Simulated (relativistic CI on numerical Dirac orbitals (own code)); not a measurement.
Forbidden transitions in Rg XLV

Method of calculation: Dirac-Coulomb-Breit CI, KLI orbitals optimised for each configuration, model QED (radiative potential, 1s self-energy scaled to tabulated hydrogen-like ionisation energies up to Z = 110 and extrapolated), unscaled Slater integrals (own radial code, finite nucleus).

Configuration list (outside the closed core [Kr] 4d10): 4f14.5s2.5p5, 4f14.5s2.5p4.5d, 4f14.5s.5p6, 4f14.5s2.5p4.5f, 4f14.5s.5p5.5d, 4f14.5s2.5p4.5g, 4f14.5s.5p5.5f, 4f14.5s2.5p3.5d.5f, 4f14.5s.5p5.5g, 4f14.5s2.5p4.6s, 4f13.5s2.5p6, 4f14.5s.5p4.5d2, 4f14.5p6.5d. Double excitations out of closed p, d and f shells are left out; levels of such configurations are missing from the list, as are those of other unlisted configurations, and high levels can miss mixing partners.

| λ vac (Å) | Lower | Upper | Type | A (s⁻¹) | gf | Branching (%) |
| --- | --- | --- | --- | --- | --- | --- |
| 18.146 | 4f14.5s2.5p5 2P°_3/2 [1] | 4f13.5s2.5p6 2F°_7/2 [166] | E2 | 5.29e+08 | 2.09e-04 | 3.7 |
| 23.624 | 4f14.5s2.5p4.5d 4D_5/2 [3] | 4f14.5s.5p4.5d2 4F_9/2 [168] | E2 | 8.49e+08 | 7.10e-04 | n/a |
| 23.681 | 4f14.5s2.5p4.5d 4D_3/2 [2] | 4f14.5s.5p4.5d2 4F_7/2 [165] | E2 | 8.40e+08 | 5.65e-04 | n/a |
| 23.690 | 4f14.5s2.5p4.5d 2F_7/2 [5] | 4f14.5s.5p4.5d2 4F_9/2 [168] | E2 | 1.38e+09 | 1.16e-03 | n/a |
| 23.816 | 4f14.5s2.5p4.5d 4D_5/2 [3] | 4f14.5s.5p4.5d2 4F_7/2 [165] | E2 | 4.76e+08 | 3.24e-04 | n/a |
| 27.144 | 4f14.5s2.5p4.5d 2F_7/2 [5] | 4f14.5s2.5p3.5d.5f 4H_11/2 [94] | E2 | 5.53e+08 | 7.33e-04 | n/a |
| 28.576 | 4f14.5s2.5p4.5d 4D_5/2 [3] | 4f14.5s2.5p3.5d.5f 2F_7/2 [84] | E2 | 9.67e+08 | 9.47e-04 | n/a |
| 28.624 | 4f14.5s2.5p4.5d 4D_5/2 [3] | 4f14.5s2.5p3.5d.5f 2G_9/2 [83] | E2 | 1.25e+09 | 1.54e-03 | n/a |
| 28.665 | 4f14.5s2.5p4.5d 2D_3/2 [6] | 4f14.5s2.5p3.5d.5f 2P_1/2 [90] | E2 | 1.15e+09 | 2.84e-04 | n/a |
| 28.694 | 4f14.5s2.5p4.5d 4D_3/2 [2] | 4f14.5s2.5p3.5d.5f 4G_7/2 [76] | E2 | 9.06e+08 | 8.95e-04 | n/a |
| 28.780 | 4f14.5s2.5p4.5d 2D_3/2 [6] | 4f14.5s2.5p3.5d.5f 2D_3/2 [89] | E2 | 9.95e+08 | 4.94e-04 | n/a |
| 29.174 | 4f14.5s2.5p4.5d 2F_7/2 [7] | 4f14.5s2.5p4.5g 2H_11/2 [105] | E2 | 1.42e+09 | 2.18e-03 | 2.8 |
| 29.419 | 4f14.5s2.5p4.5d 4F_9/2 [8] | 4f14.5s2.5p4.5g 4H_13/2 [100] | E2 | 9.94e+08 | 1.81e-03 | 2.6 |
| 29.607 | 4f14.5s2.5p4.5d 4F_9/2 [8] | 4f14.5s2.5p3.5d.5f 4H_11/2 [94] | E2 | 9.28e+07 | 1.46e-04 | n/a |
| 48.610 | 4f14.5s2.5p4.5d 4D_7/2 [34] | 4f14.5s2.5p4.5d 2D_5/2 [172] | M1 | 9.90e+07 | 2.10e-04 | 7.7 |
| 48.675 | 4f14.5s2.5p4.5d 2F_7/2 [7] | 4f14.5s2.5p4.5d 2F_7/2 [39] | M1 | 1.19e+07 | 3.37e-05 | 9.4 |
| 48.860 | 4f14.5s2.5p4.5d 4F_9/2 [8] | 4f14.5s2.5p4.5d 2F_7/2 [39] | E2 | 1.26e+07 | 3.60e-05 | 10.0 |
| 48.860 | 4f14.5s2.5p4.5d 4F_9/2 [8] | 4f14.5s2.5p4.5d 2F_7/2 [39] | M1 | 4.05e+07 | 1.16e-04 | 32.0 |
| 49.510 | 4f14.5s2.5p4.5d 4D_3/2 [2] | 4f14.5s2.5p4.5d 2G_7/2 [18] | E2 | 6.06e+06 | 1.78e-05 | 5.3 |
| 49.549 | 4f14.5s2.5p4.5d 2F_5/2 [36] | 4f14.5s2.5p4.5d 2D_5/2 [172] | M1 | 6.14e+07 | 1.36e-04 | 4.8 |
| 49.593 | 4f14.5s2.5p4.5d 2G_9/2 [37] | 4f14.5s2.5p4.5d 2D_5/2 [172] | E2 | 4.73e+07 | 1.05e-04 | 3.7 |
| 49.777 | 4f14.5s2.5p4.5d 2F_7/2 [7] | 4f14.5s2.5p4.5d 2G_9/2 [37] | M1 | 1.10e+07 | 4.09e-05 | 9.1 |
| 49.777 | 4f14.5s2.5p4.5d 2F_7/2 [7] | 4f14.5s2.5p4.5d 2G_9/2 [37] | E2 | 1.72e+07 | 6.40e-05 | 14.3 |
| 49.822 | 4f14.5s2.5p4.5d 2F_7/2 [7] | 4f14.5s2.5p4.5d 2F_5/2 [36] | M1 | 7.59e+07 | 1.69e-04 | 33.6 |
| 49.971 | 4f14.5s2.5p4.5d 4F_9/2 [8] | 4f14.5s2.5p4.5d 2G_9/2 [37] | E2 | 2.52e+07 | 9.42e-05 | 20.8 |
| 49.971 | 4f14.5s2.5p4.5d 4F_9/2 [8] | 4f14.5s2.5p4.5d 2G_9/2 [37] | M1 | 4.81e+07 | 1.80e-04 | 39.9 |
| 50.105 | 4f14.5s2.5p4.5d 4D_5/2 [3] | 4f14.5s2.5p4.5d 2G_7/2 [18] | M1 | 8.22e+06 | 2.47e-05 | 7.1 |
| 50.105 | 4f14.5s2.5p4.5d 4D_5/2 [3] | 4f14.5s2.5p4.5d 2G_7/2 [18] | E2 | 1.45e+07 | 4.38e-05 | 12.6 |
| 50.341 | 4f14.5s2.5p5 2P°_3/2 [1] | 4f14.5s2.5p5 2P°_1/2 [13] | E2 | 6.65e+07 | 5.05e-05 | 30.7 |
| 50.341 | 4f14.5s2.5p5 2P°_3/2 [1] | 4f14.5s2.5p5 2P°_1/2 [13] | M1 | 1.17e+08 | 8.92e-05 | 54.3 |
| 50.403 | 4f14.5s2.5p4.5d 2F_7/2 [5] | 4f14.5s2.5p4.5d 2G_7/2 [18] | E2 | 2.77e+07 | 8.45e-05 | 24.1 |
| 50.403 | 4f14.5s2.5p4.5d 2F_7/2 [5] | 4f14.5s2.5p4.5d 2G_7/2 [18] | M1 | 4.99e+07 | 1.52e-04 | 43.3 |
| 50.809 | 4f14.5s2.5p4.5d 2F_7/2 [7] | 4f14.5s2.5p4.5d 4D_7/2 [34] | E2 | 8.83e+06 | 2.73e-05 | 5.5 |
| 50.809 | 4f14.5s2.5p4.5d 2F_7/2 [7] | 4f14.5s2.5p4.5d 4D_7/2 [34] | M1 | 3.57e+07 | 1.11e-04 | 22.1 |
| 50.847 | 4f14.5s2.5p4.5d 2P_1/2 [9] | 4f14.5s2.5p4.5d 2F_5/2 [36] | E2 | 1.34e+07 | 3.11e-05 | 5.9 |
| 51.011 | 4f14.5s2.5p4.5d 4F_9/2 [8] | 4f14.5s2.5p4.5d 4D_7/2 [34] | E2 | 2.38e+07 | 7.42e-05 | 14.7 |
| 51.011 | 4f14.5s2.5p4.5d 4F_9/2 [8] | 4f14.5s2.5p4.5d 4D_7/2 [34] | M1 | 4.76e+07 | 1.48e-04 | 29.5 |
| 51.206 | 4f14.5s2.5p4.5d 2D_5/2 [10] | 4f14.5s2.5p4.5d 2F_7/2 [39] | M1 | 1.27e+07 | 4.00e-05 | 10.1 |
| 51.206 | 4f14.5s2.5p4.5d 2D_5/2 [10] | 4f14.5s2.5p4.5d 2F_7/2 [39] | E2 | 2.53e+07 | 7.94e-05 | 20.0 |
| 52.118 | 4f14.5s2.5p4.5d 2D_3/2 [6] | 4f14.5s2.5p4.5d 2G_7/2 [18] | E2 | 8.24e+06 | 2.69e-05 | 7.2 |
| 52.453 | 4f14.5s2.5p4.5d 2P_3/2 [11] | 4f14.5s2.5p4.5d 2F_7/2 [39] | E2 | 9.38e+06 | 3.10e-05 | 7.4 |
| 52.477 | 4f14.5s2.5p4.5d 2D_5/2 [10] | 4f14.5s2.5p4.5d 2F_5/2 [36] | M1 | 3.97e+07 | 9.83e-05 | 17.6 |
| 53.573 | 4f14.5s2.5p4.5d 2D_5/2 [10] | 4f14.5s2.5p4.5d 4D_7/2 [34] | M1 | 8.62e+06 | 2.97e-05 | 5.3 |
| 54.627 | 4f14.5s2.5p4.5d 2D_5/2 [12] | 4f14.5s2.5p4.5d 2G_9/2 [37] | E2 | 9.32e+06 | 4.17e-05 | 7.7 |
| 55.871 | 4f14.5s2.5p4.5d 2D_5/2 [12] | 4f14.5s2.5p4.5d 4D_7/2 [34] | M1 | 3.17e+07 | 1.19e-04 | 19.7 |

Terms are leading LS components. Brackets give the number of a level in order of energy, since labels repeat. The list gives strong lines, with weight on those to low levels, among the lowest 200 of 748 levels, so that lines to higher ones, which can be the strongest, are missing. Levels whose partners in the same complex of configurations lie outside the list can be far off, and so can their lines. Rates are taken at the computed energies, electric ones in the length gauge.

At this charge energies of transitions that change n are usually good to better than 1 %, and those within a shell (Δn = 0) to a few per cent.

LS names give the leading component of a level, which can be under half, so a name can repeat, a term be missing and a line seem to break the LS rules.

The calculation behind this took 1.8 s (wall time) on one thread of AMD EPYC 7R43 (Zen 3). The host was shared, so the time is rough.
